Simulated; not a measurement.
Reactions of C3H7NS (`CN=C(C)S`).

Program: an electronic-structure code. Geometries: PBE0-D4/def2-TZVP. ΔE: electronic, gas phase. CCSD(T)/CBS is the MP2 limit (def2-TZVPP, def2-QZVPP) plus CCSD(T) − MP2 in def2-TZVPP, frozen cores. This one scheme is used for every species. Double bonds are as drawn, so ΔE can hold a change between cis and trans. For Se outer-core shells are correlated without core-valence functions, which leaves a few kJ/mol of doubt a bond. Scalar relativity is left out up to krypton. One conformer a species, not always the lowest.

Order these by ΔE at CCSD(T)/CBS, lowest first. (Best estimate.)
A. `C/N=C(\C)S` + `[SiH3]CBS` → `CB(S)C[SiH3]` + `CC(=N)S`
B. `C/N=C(\C)S` + `CC(=N)N` → `C/N=C(\C)N` + `C/N=C/S`
C. `C/N=C(\C)S` + `BO` → `C/N=C(\C)BO` + H₂S
D. `C/N=C(\C)S` + `OC(F)[SeH]` → `C[Se]C(O)F` + `C/N=C/S`

A (-76.1 kJ/mol), C (-33.6 kJ/mol), D (+22.1 kJ/mol), B (+44.4 kJ/mol).

Largest T1 diagnostic: 0.014, for `BO`.

Wall times of runs on species here: CCSD(T)/def2-TZVPP single point (12 runs), 0.3 s to 15 min each. They ran on 2 to 4 threads of various AMD EPYC, Arm Neoverse and Intel Xeon processors (where recorded). Some shared hosts; development build.
